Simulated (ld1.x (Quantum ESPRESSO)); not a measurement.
**lawrencium (Lr): variants of one TM potential**

Base potential:

lawrencium, norm-conserving Troullier–Martins (Kleinman–Bylander form), made with ld1.x (Quantum ESPRESSO) 7.5 (revPBE, scalar-relativistic). Core [Xe] 4f14 5d10 5f14, reference 6s2 6p6 6d1 7s0.5 7p0 (charge +1.5). Waves: 6s (bound): rc 1.35 bohr; 6d (bound): rc 2.25 bohr; 6p (bound): rc 1.50 bohr. Local part: the p channel. Core correction: none.

Occupied shells without a wave of their own: 7s. They enter only through the test configuration that unscreens the potential.

Cutoffs, loose and tight: the cutoffs (Ry, on a coarse ladder) from which the occupation-weighted sum of valence levels, in a spherical-Bessel basis at the reference potential, stays within 10 and 1 mRy of its value at 400 Ry. They do not see the model core or the augmentation charge, which bear on the density cutoff. Test errors are all-electron minus pseudo excitation energies from the reference, over the configurations 6s2 6p6 6d1 7s2 7p0; 6s2 6p6 6d1 7s1 7p0; 6s2 6p6 6d1 7s0 7p0; 6s2 6p6 6d1 7s1.5 7p0; 6s2 6p6 6d1.5 7s1.5 7p0; 6s2 6p6 6d2 7s1 7p0; 6s2 6p6 6d0 7s2 7p1. A dash means not determined; rows that change the core or the reference have their own tests. The largest error is taken over the tests solved by every variant that gives reliable tests at all: 6s2 6p6 6d1 7s0 7p0; 6s2 6p6 6d1 7s1 7p0; 6s2 6p6 6d1 7s1.5 7p0; 6s2 6p6 6d1 7s2 7p0; 6s2 6p6 6d1.5 7s1.5 7p0; 6s2 6p6 6d2 7s1 7p0.

Cutoffs are not given where the Bessel-basis levels miss the radial ones by over 6 mRy, ghosts where they miss by over 20 mRy; a channel whose overlap is not positive is not tested.

| change | outcome | cutoff, loose | cutoff, tight | bound ghosts | largest test error (meV) |
| --- | --- | --- | --- | --- | --- |
| base | generated | 90 Ry | 160 Ry | none | +210 |
| wave 6s (bound): rc 1.35 bohr becomes 6s (bound): rc 0.88 bohr | generated | – | – | none | +213 |
| wave 6s (bound): rc 1.35 bohr becomes 6s (bound): rc 1.08 bohr | generated | 140 Ry | 230 Ry | none | +207 |
| wave 6s (bound): rc 1.35 bohr becomes 6s (bound): rc 1.24 bohr | generated | 90 Ry | 160 Ry | none | +187 |
| wave 6s (bound): rc 1.35 bohr becomes 6s (bound): rc 1.40 bohr | generated, misses its reference levels by 0.16 eV | 80 Ry | 140 Ry | none | +238 |
| wave 6s (bound): rc 1.35 bohr becomes 6s (bound): rc 1.50 bohr | generated, misses its reference levels by 0.22 eV | 80 Ry | 140 Ry | none | +301 |
| wave 6s (bound): rc 1.35 bohr becomes 6s (bound): rc 1.70 bohr | generated, misses its reference levels by 0.39 eV | 80 Ry | 120 Ry | none | +479 |
| wave 6s (bound): rc 1.35 bohr becomes 6s (bound): rc 1.88 bohr | generated, misses its reference levels by 0.62 eV | 70 Ry | 110 Ry | none | +715 |
| wave 6s (bound): rc 1.35 bohr becomes 6s (bound): rc 2.00 bohr | generated, misses its reference levels by 0.77 eV | 70 Ry | 110 Ry | none | +873 |

Reading the sweep of the s radius (base included, trends over the rows without a ghost): The loose cutoff falls from 140 Ry at 1.08 to 70 Ry at 2 bohr. A larger radius leaves more room for a smooth pseudo-wave, so fewer plane waves are needed; a smaller one forces it to follow the all-electron wave where it bends sharply.

Cost: 9 timed runs behind this needed 1.9 to 3.5 s of wall time each (median 2.1 s), on one thread (processor not recorded).
